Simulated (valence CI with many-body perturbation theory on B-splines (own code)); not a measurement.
## E1 line list for Ra⁵⁴⁺

Method: relativistic CI+MBPT: six valence electrons over a frozen Dirac-Fock core [Ar] 3d10, radial functions for each j: 9 s, 9 p, 8 d, 6 f, 3 g, 1 h, with the one-electron correlation potential Σ1 (screened to all orders), the two-electron term Σ2, the three-electron term Σ3, Breit, model QED; selected single and double excitations, second order for the rest, scaled by the run's own slope (own B-spline code, finite nucleus).

No measured spectrum was set against this ion. As an estimate, large intervals hold to a few tenths of a per cent, small ones and those within an open d or f shell to about a per cent. Among the levels kept, up to 640 cm⁻¹ of a level comes from second order outside the variational space, and about a tenth of that is noise between levels of different J, which matters for small intervals.

Lines 101 to 150 of 161 in falling wavelength, among levels below 515.89 eV, chosen from the strongest by gf and those to the six lowest levels. Wavelengths and rates use the calculated energies. Electric multipoles are in the length gauge with retardation, E1 and E2 with the static RPA response of the core. Weak lines are less certain than strong ones. Lines between different terms over intervals too small for the method are left out, as are lines whose strength nearly cancels. The highest levels of a list are the least certain.

Levels are named by their leading jj configuration (3d3/2^4 stands for four electrons in 3d with j = 3/2), which in mixed levels can hold well under half, so a name can repeat and another be missing. Letters in brackets count levels of one name in rising energy.

| λ vac (nm) | Upper | Lower | A (s⁻¹) | log gf | Branch % |
| --- | --- | --- | --- | --- | --- |
| 5.178 | (4s^2 4p1/2 4p3/2^2 4d3/2) J=1 [c] | (4s^2 4p1/2 4p3/2^3) J=1 | 5.91e+08 | -3.15 | 0.0 |
| 5.100 | (4s^2 4p1/2 4p3/2^2 4d5/2) J=3 [a] | (4s^2 4p1/2 4p3/2^3) J=2 | 1.44e+09 | -2.40 | 5.1 |
| 5.045 | (4s^2 4p1/2^2 4p3/2 4f5/2) J=4 | (4s^2 4p1/2^2 4p3/2 4d5/2) J=4 | 1.76e+10 | -1.22 | 2.4 |
| 4.940 | (4s^2 4p1/2^2 4p3/2 4f7/2) J=3 | (4s^2 4p1/2^2 4p3/2 4d5/2) J=2 | 2.70e+11 | -0.16 | 82.7 |
| 4.897 | (4s^2 4p1/2 4p3/2^2 4d5/2) J=1 | (4s^2 4p1/2 4p3/2^3) J=2 | 1.34e+11 | -0.84 | 53.6 |
| 4.848 | (4s^2 4p1/2^2 4p3/2 4f7/2) J=4 | (4s^2 4p1/2^2 4p3/2 4d5/2) J=4 | 1.41e+11 | -0.35 | 29.5 |
| 4.846 | (4s^2 4p1/2^2 4p3/2 4f7/2) J=3 | (4s^2 4p1/2^2 4p3/2 4d5/2) J=4 | 3.41e+09 | -2.08 | 1.0 |
| 4.843 | (4s^2 4p1/2^2 4p3/2 4f7/2) J=5 | (4s^2 4p1/2^2 4p3/2 4d5/2) J=4 | 3.76e+11 | 0.16 | 100.0 |
| 4.792 | (4s^2 4p1/2 4p3/2^2 4d5/2) J=1 | (4s^2 4p1/2 4p3/2^3) J=1 | 7.36e+10 | -1.12 | 29.5 |
| 4.792 | (4s^2 4p1/2^2 4d3/2 4d5/2) J=3 | (4s^2 4p1/2^2 4p3/2 4d3/2) J=3 | 9.75e+10 | -0.63 | 24.6 |
| 4.777 | (4s^2 4p1/2 4p3/2^2 4d5/2) J=0 | (4s^2 4p1/2 4p3/2^3) J=1 | 1.97e+11 | -1.17 | 100.0 |
| 4.744 | (4s^2 4p1/2^2 4p3/2 4d5/2) J=2 | (4s^2 4p1/2^2 4p3/2^2) J=2 | 3.12e+11 | -0.28 | 100.0 |
| 4.725 | (4s^2 4p1/2^2 4d3/2 4d5/2) J=4 | (4s^2 4p1/2^2 4p3/2 4d3/2) J=3 | 1.85e+11 | -0.25 | 81.0 |
| 4.716 | (4s^2 4p1/2 4p3/2^2 4d5/2) J=2 [a] | (4s^2 4p1/2 4p3/2^3) J=2 | 4.04e+09 | -2.17 | 26.3 |
| 4.697 | (4s^2 4p1/2^2 4d3/2 4d5/2) J=2 | (4s^2 4p1/2^2 4p3/2 4d3/2) J=3 | 1.70e+10 | -1.55 | 3.4 |
| 4.696 | (4s^2 4p1/2^2 4d3/2 4d5/2) J=3 | (4s^2 4p1/2^2 4p3/2 4d3/2) J=2 | 2.59e+11 | -0.22 | 65.4 |
| 4.688 | (4s^2 4p1/2^2 4d3/2 4d5/2) J=2 | (4s^2 4p1/2^2 4p3/2 4d3/2) J=1 | 2.16e+11 | -0.45 | 43.4 |
| 4.642 | (4s^2 4p1/2 4p3/2^2 4d5/2) J=3 [b] | (4s^2 4p1/2 4p3/2^3) J=2 | 9.47e+08 | -2.67 | 77.2 |
| 4.632 | (4s^2 4p1/2^2 4d3/2 4d5/2) J=1 | (4s^2 4p1/2^2 4p3/2 4d3/2) J=1 | 2.54e+11 | -0.61 | 42.8 |
| 4.621 | (4s^2 4p1/2^2 4p3/2 4d5/2) J=1 | (4s^2 4p1/2^2 4p3/2^2) J=0 | 5.67e+11 | -0.26 | 86.2 |
| 4.619 | (4s^2 4p1/2 4p3/2^2 4d5/2) J=2 [a] | (4s^2 4p1/2 4p3/2^3) J=1 | 1.00e+10 | -1.79 | 65.4 |
| 4.618 | (4s^2 4p1/2^2 4d3/2 4d5/2) J=1 | (4s^2 4p1/2^2 4p3/2 4d3/2) J=0 | 2.69e+11 | -0.59 | 45.2 |
| 4.606 | (4s^2 4p1/2^2 4d3/2 4d5/2) J=2 | (4s^2 4p1/2^2 4p3/2 4d3/2) J=2 | 2.42e+11 | -0.42 | 48.6 |
| 4.555 | (4s^2 4p1/2 4p3/2^2 4d5/2) J=2 [b] | (4s^2 4p1/2 4p3/2^3) J=2 | 3.73e+11 | -0.24 | 33.9 |
| 4.552 | (4s^2 4p1/2^2 4d3/2 4d5/2) J=1 | (4s^2 4p1/2^2 4p3/2 4d3/2) J=2 | 3.68e+10 | -1.46 | 6.2 |
| 4.514 | (4s^2 4p1/2^2 4p3/2 4d5/2) J=3 | (4s^2 4p1/2^2 4p3/2^2) J=2 | 1.06e+12 | 0.36 | 100.0 |
| 4.490 | (4s^2 4p3/2^4) J=0 | (4s^2 4p1/2^2 4p3/2 4d3/2) J=1 | 9.58e+07 | -4.54 | 17.6 |
| 4.463 | (4s^2 4p1/2 4p3/2^2 4d5/2) J=2 [b] | (4s^2 4p1/2 4p3/2^3) J=1 | 6.88e+11 | 0.01 | 62.5 |
| 4.432 | (4s^2 4p1/2^2 4p3/2 4d5/2) J=1 | (4s^2 4p1/2^2 4p3/2^2) J=2 | 9.09e+10 | -1.10 | 13.8 |
| 4.375 | (4s^2 4p1/2^2 4p3/2 4f5/2) J=3 | (4s^2 4p1/2^2 4p3/2 4d3/2) J=3 | 2.61e+10 | -1.28 | 4.6 |
| 4.306 | (4s^2 4p1/2^2 4p3/2 4f5/2) J=2 | (4s^2 4p1/2^2 4p3/2 4d3/2) J=3 | 3.04e+10 | -1.37 | 6.0 |
| 4.298 | (4s^2 4p1/2^2 4p3/2 4f5/2) J=2 | (4s^2 4p1/2^2 4p3/2 4d3/2) J=1 | 3.81e+11 | -0.28 | 74.8 |
| 4.296 | (4s^2 4p1/2^2 4p3/2 4f5/2) J=3 | (4s^2 4p1/2^2 4p3/2 4d3/2) J=2 | 5.24e+11 | 0.01 | 93.3 |
| 4.263 | (4s^2 4p1/2^2 4p3/2 4f5/2) J=1 | (4s^2 4p1/2^2 4p3/2 4d3/2) J=1 | 2.02e+11 | -0.78 | 44.1 |
| 4.250 | (4s^2 4p1/2^2 4p3/2 4f5/2) J=1 | (4s^2 4p1/2^2 4p3/2 4d3/2) J=0 | 2.16e+11 | -0.76 | 47.0 |
| 4.240 | (4s^2 4p1/2^2 4p3/2 4f5/2) J=4 | (4s^2 4p1/2^2 4p3/2 4d3/2) J=3 | 7.02e+11 | 0.23 | 96.5 |
| 4.229 | (4s^2 4p1/2^2 4p3/2 4f5/2) J=2 | (4s^2 4p1/2^2 4p3/2 4d3/2) J=2 | 8.43e+10 | -0.95 | 16.5 |
| 4.195 | (4s^2 4p1/2^2 4p3/2 4f5/2) J=1 | (4s^2 4p1/2^2 4p3/2 4d3/2) J=2 | 2.85e+10 | -1.65 | 6.2 |
| 4.099 | (4s^2 4p1/2^2 4p3/2 4f7/2) J=4 | (4s^2 4p1/2^2 4p3/2 4d3/2) J=3 | 3.34e+11 | -0.12 | 69.7 |
| 4.098 | (4s^2 4p1/2^2 4p3/2 4f7/2) J=3 | (4s^2 4p1/2^2 4p3/2 4d3/2) J=3 | 9.56e+09 | -1.77 | 2.9 |
| 4.028 | (4s^2 4p1/2^2 4p3/2 4f7/2) J=3 | (4s^2 4p1/2^2 4p3/2 4d3/2) J=2 | 3.27e+09 | -2.25 | 1.0 |
| 3.265 | (4s 4p1/2^2 4p3/2^3) J=2 | (4s^2 4p1/2^2 4p3/2^2) J=2 | 1.24e+12 | 0.00 | 96.7 |
| 3.226 | (4s 4p1/2^2 4p3/2^3) J=1 | (4s^2 4p1/2^2 4p3/2^2) J=0 | 7.40e+11 | -0.46 | 31.5 |
| 3.133 | (4s 4p1/2^2 4p3/2^3) J=1 | (4s^2 4p1/2^2 4p3/2^2) J=2 | 1.54e+12 | -0.17 | 65.5 |
| 2.917 | (4s^2 4p1/2 4p3/2^2 4d3/2) J=1 [a] | (4s^2 4p1/2^2 4p3/2^2) J=0 | 6.29e+10 | -1.62 | 28.6 |
| 2.841 | (4s^2 4p1/2 4p3/2^2 4d3/2) J=2 [a] | (4s^2 4p1/2^2 4p3/2^2) J=2 | 8.23e+09 | -2.30 | 52.6 |
| 2.841 | (4s^2 4p1/2 4p3/2^2 4d3/2) J=1 [a] | (4s^2 4p1/2^2 4p3/2^2) J=2 | 1.31e+11 | -1.32 | 59.4 |
| 2.809 | (4s^2 4p1/2 4p3/2^2 4d3/2) J=3 [a] | (4s^2 4p1/2^2 4p3/2^2) J=2 | 5.72e+10 | -1.32 | 89.3 |
| 2.734 | (4s^2 4p1/2 4p3/2^2 4d3/2) J=2 [b] | (4s^2 4p1/2^2 4p3/2^2) J=2 | 2.58e+11 | -0.84 | 97.1 |
| 2.716 | (4s^2 4p1/2 4p3/2^2 4d3/2) J=1 [b] | (4s^2 4p1/2^2 4p3/2^2) J=0 | 5.95e+10 | -1.70 | 0.9 |

Time and hardware: the run behind this needed 15 min (wall time) on one thread of Intel Xeon at 2.3 GHz. The host was shared with other jobs.
